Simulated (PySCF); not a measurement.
Species: disilyne with silyl groups `[SiH3][Si]#[Si][SiH3]`, charge 0, multiplicity 1, gas phase. The geometry is a folded one, not the usual trans-bent disilyne: both silyl groups lean over the central Si–Si bond and partly bridge it, and the energies below belong to this structure. Level: ωB97X-D3(BJ)/def2-SVP // B3LYP-D3(BJ)/def2-SVP (PySCF).  1 Ha = 27.2114 eV.

| state (all at the geometry of the parent) | total energy (Ha) |
|---|---|
| parent, N electrons | -1161.23365 |
| N − 1 electrons | -1160.93409 |
| N + 1 electrons | -1161.25467 |

The lowest singlet excitation (Tamm–Dancoff, same level and geometry) is 2.79 eV; the HOMO lies at -8.37 eV against the vacuum level. Excitations are Tamm–Dancoff values on a coarser integration grid. The basis has no diffuse functions, so Rydberg states are missing or too high.

### Question
Work out the vertical ionisation energy, the vertical electron affinity and the fundamental gap. How much is the lowest singlet exciton bound, and how far is −ε(HOMO) from the ionisation energy?

### Answer
IE = E(N − 1) − E(N) = 0.29956 Ha = 8.15 eV. EA = E(N) − E(N + 1) = 0.02102 Ha = 0.57 eV. Both are measured against an electron at rest far away. Fundamental gap IE − EA = 7.58 eV. The basis has no diffuse functions, which puts the anion too high, so the affinity is too small and the gap too large. Exciton binding = fundamental gap − S1 = 7.58 − 2.79 = 4.79 eV for the lone molecule; screening in a film lowers it. IE − (−ε(HOMO)) = 8.15 − 8.37 = -0.22 eV, which is zero for the exact functional.
